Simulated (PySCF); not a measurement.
## Electric field gradients of Mo(CO)6 (SMILES [O+]#[C-]->[Mo](<-[C-]#[O+])(<-[C-]#[O+])(<-[C-]#[O+])(<-[C-]#[O+])<-[C-]#[O+])

Geometry:
```csv
atom,x (Å),y (Å),z (Å)
Mo1,0.004,-0.004,0.002
C2,-0.018,-0.015,2.054
O3,-0.033,-0.021,3.196
C4,0.021,0.009,-2.051
O5,0.029,0.018,-3.192
C6,2.056,-0.001,0.021
O7,3.198,0.000,0.031
C8,-2.049,-0.009,-0.019
O9,-3.190,-0.013,-0.033
C10,0.000,2.049,0.013
O11,-0.003,3.190,0.020
C12,0.006,-2.057,-0.008
O13,0.008,-3.198,-0.012
```

[PySCF 2.14 with density-fitted X2C routines: field gradients with picture change; PBE0/pcJ-1 (dyall-v2z on Mo), two-component X2C with spin–orbit coupling (screened-nuclear two-electron part), gas phase, Gaussian nuclear model, PBE0-D3(BJ)/def2-SVP geometry]

Quadrupole moments (barn): 17O -0.02558.

Q: Give Vzz, the asymmetry η and eQq/h.

A: 
```
nucleus                atoms  Vzz (au)     η  eQq/h (MHz)
    17O  O3/O5/O7/O9/O11/O13    -0.287  0.00         1.73
```

Cost: the PBE0/pcJ-1 Mo:dyall-v2z NMR shielding run behind this (13 atoms in its input) took 11 min on 2 threads of Intel Xeon Platinum 8488C, with a peak memory of 3.5 GiB. The host was shared, so the time is rough.
